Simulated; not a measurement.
# Nudged elastic band run: HC18F

Input:

```yaml
crystal:
  lattice:
    - [7.398, 0.0, 0.0]
    - [-3.699, 6.406856, 0.0]
    - [0.0, 0.0, 12.0]
  atoms:
    - { symbol: C, position: [-0.00491362, 0.01386367, 0.07984001] }
    - { symbol: C, position: [0.21740812, 0.12496968, 0.0793555] }
    - { symbol: C, position: [-0.00629551, 0.34816305, 0.07922915] }
    - { symbol: C, position: [0.21837746, 0.46040114, 0.07923903] }
    - { symbol: C, position: [-0.00401098, 0.68246296, 0.07919787] }
    - { symbol: C, position: [0.21607286, 0.79266836, 0.07908761] }
    - { symbol: C, position: [0.32715658, 0.01473137, 0.07911715] }
    - { symbol: C, position: [0.55172079, 0.12708631, 0.07911594] }
    - { symbol: C, position: [0.32939165, 0.34948359, 0.0792596] }
    - { symbol: C, position: [0.54939835, 0.45930242, 0.07922502] }
    - { symbol: C, position: [0.32838736, 0.68041443, 0.07916783] }
    - { symbol: C, position: [0.55024048, 0.79134242, 0.07918513] }
    - { symbol: C, position: [0.6625152, 0.01600663, 0.07917557] }
    - { symbol: C, position: [0.88250699, 0.12628147, 0.07936007] }
    - { symbol: C, position: [0.66172727, 0.34706704, 0.07919562] }
    - { symbol: C, position: [0.88356061, 0.45798014, 0.07916817] }
    - { symbol: C, position: [0.66009649, 0.68120118, 0.07928497] }
    - { symbol: C, position: [0.88479703, 0.79328441, 0.07949361] }
    - { symbol: F, position: [0.99564732, -0.03511255, 0.33503355] }
    - { symbol: H, position: [0.99108745, -0.03213682, 0.25660128] }
basis:
  ecutwfc: 420.0
kpoints:
  mp_grid: { grid: [2, 2, 1] }
hamiltonian:
  xc: pbesol
scf:
  occupations: { method: fermi_dirac, width: 0.02 }
  lower_state_search: "off"
neb:
  images: 7
  f_tol: 0.03
  initial_path: idpp
  max_iterations: 10
  final_atoms:
    - { symbol: C, position: [0.00951804, 0.00346497, 0.07872066] }
    - { symbol: C, position: [0.22944571, 0.11459265, 0.07243545] }
    - { symbol: C, position: [0.01196626, 0.33696103, 0.0810052] }
    - { symbol: C, position: [0.22893231, 0.44682016, 0.07252635] }
    - { symbol: C, position: [0.01020396, 0.67606697, 0.07618898] }
    - { symbol: C, position: [0.23024202, 0.78317705, 0.07091843] }
    - { symbol: C, position: [0.34077582, 0.00456519, 0.0686498] }
    - { symbol: C, position: [0.56348036, 0.11518501, 0.07292596] }
    - { symbol: C, position: [0.34094604, 0.33635783, 0.07247325] }
    - { symbol: C, position: [0.56197032, 0.44761418, 0.07494685] }
    - { symbol: C, position: [0.34092153, 0.67052183, 0.07058617] }
    - { symbol: C, position: [0.56320138, 0.78180349, 0.07381797] }
    - { symbol: C, position: [0.67288319, 0.00332201, 0.07875335] }
    - { symbol: C, position: [0.89721188, 0.11395202, 0.10530679] }
    - { symbol: C, position: [0.66949612, 0.33480608, 0.07799179] }
    - { symbol: C, position: [0.89714446, 0.44929945, 0.09620097] }
    - { symbol: C, position: [0.67385546, 0.67000445, 0.07654366] }
    - { symbol: C, position: [0.89783757, 0.78360924, 0.07609419] }
    - { symbol: F, position: [0.89130835, 0.11359775, 0.23791532] }
    - { symbol: H, position: [0.89458512, 0.44390819, 0.19099879] }
  order_check: false
```

Run as:

```bash
$ dft run input.yaml --threads 1 --pin off --max-ram 3072MiB --backend cpu --events-out ev --progress --plain --runs-dir out
```

Output, in part (warnings, iteration lines):

```
NEB end point (image 0): max|allowed force component| = 2.541e-2 eV/Å (the criterion of neb.relax_end_points is 1.000e-2)
NEB end point (image 8): max|allowed force component| = 2.756e-2 eV/Å (the criterion of neb.relax_end_points is 1.000e-2)
NEB iter   1: max|band force component| = 4.679e0 eV/Å  barrier→ = 5.0873 eV  barrier← = 2.2311 eV  Δτ_max = 0.2000 Å  (109 SCF iters)
NEB iter   2: max|band force component| = 5.057e0 eV/Å  barrier→ = 3.8538 eV  barrier← = 0.9976 eV  Δτ_max = 0.2000 Å  (70 SCF iters)
NEB iter   3: max|band force component| = 1.231e1 eV/Å  barrier→ = 3.2311 eV  barrier← = 0.3748 eV  Δτ_max = 0.1028 Å  (68 SCF iters)
NEB iter   4: max|band force component| = 4.824e0 eV/Å  barrier→ = 3.1036 eV  barrier← = 0.2474 eV  Δτ_max = 0.2000 Å  (60 SCF iters)
NEB iter   5: max|band force component| = 6.988e0 eV/Å  barrier→ = 2.8563 eV  barrier← = 0.0000 eV  Δτ_max = 0.1022 Å  (67 SCF iters)
NEB iter   6: max|band force component| = 1.465e0 eV/Å  barrier→ = 2.8563 eV  barrier← = 0.0000 eV  Δτ_max = 0.2000 Å  (62 SCF iters)
NEB iter   7: max|band force component| = 7.426e-1 eV/Å  barrier→ = 2.8563 eV  barrier← = 0.0000 eV  Δτ_max = 0.2000 Å  (59 SCF iters)
NEB iter   8: max|band force component| = 8.317e-1 eV/Å  barrier→ = 2.7932 eV  barrier← = -0.0630 eV  CI = image 7  Δτ_max = 0.2000 Å  (62 SCF iters)
NEB iter   9: max|band force component| = 5.053e0 eV/Å  barrier→ = 2.9421 eV  barrier← = 0.0858 eV  CI = image 7  Δτ_max = 0.1001 Å  (59 SCF iters)
NEB iter  10: max|band force component| = 4.576e0 eV/Å  barrier→ = 2.9093 eV  barrier← = 0.0531 eV  CI = image 7  Δτ_max = 0.2000 Å  (59 SCF iters)
Error: NEB band did not converge after 10 iterations: max|band force component| = 4.58e0 eV/Å (threshold 3.0e-2); raise `neb.max_iterations` in a new run, which can start from the last band evaluated (`neb.initial_path`, with `crystal.atoms` and `neb.final_atoms` set to its first and last images), …
```

The run ended unconverged. The band didn't meet its force threshold, so its energies are provisional: the largest band force was still 4.58 eV/Å, and over the last iterations the top moved between 2.86 and 2.94 eV. Limits of this set-up: coarse k mesh, slab without dipole correction, no dispersion correction for a molecule that may bind weakly.

Final band (atoms are numbered from 1 in the order of the input):

```json
{"image": "0", "path coordinate (Å)": "0.00", "energy (eV)": "0.00", "F19–H20 (Å)": "0.94", "C16–H20 (Å)": "4.05"}
{"image": "1", "path coordinate (Å)": "0.72", "energy (eV)": "0.00", "F19–H20 (Å)": "0.94", "C16–H20 (Å)": "4.26"}
{"image": "2", "path coordinate (Å)": "1.45", "energy (eV)": "0.01", "F19–H20 (Å)": "0.94", "C16–H20 (Å)": "3.76"}
{"image": "3", "path coordinate (Å)": "2.17", "energy (eV)": "0.73", "F19–H20 (Å)": "1.15", "C16–H20 (Å)": "3.25"}
{"image": "4", "path coordinate (Å)": "2.98", "energy (eV)": "0.20", "F19–H20 (Å)": "1.03", "C16–H20 (Å)": "2.78"}
{"image": "5", "path coordinate (Å)": "3.83", "energy (eV)": "0.04", "F19–H20 (Å)": "0.95", "C16–H20 (Å)": "2.41"}
{"image": "6", "path coordinate (Å)": "4.67", "energy (eV)": "0.51", "F19–H20 (Å)": "0.99", "C16–H20 (Å)": "1.84"}
{"image": "7", "path coordinate (Å)": "5.50", "energy (eV)": "2.91", "F19–H20 (Å)": "1.88", "C16–H20 (Å)": "1.17"}
{"image": "8", "path coordinate (Å)": "6.05", "energy (eV)": "2.86", "F19–H20 (Å)": "2.50", "C16–H20 (Å)": "1.14"}
```

Run time: 10 min on 1 thread of Arm Neoverse V2, on a shared host, peak memory 1 GiB.
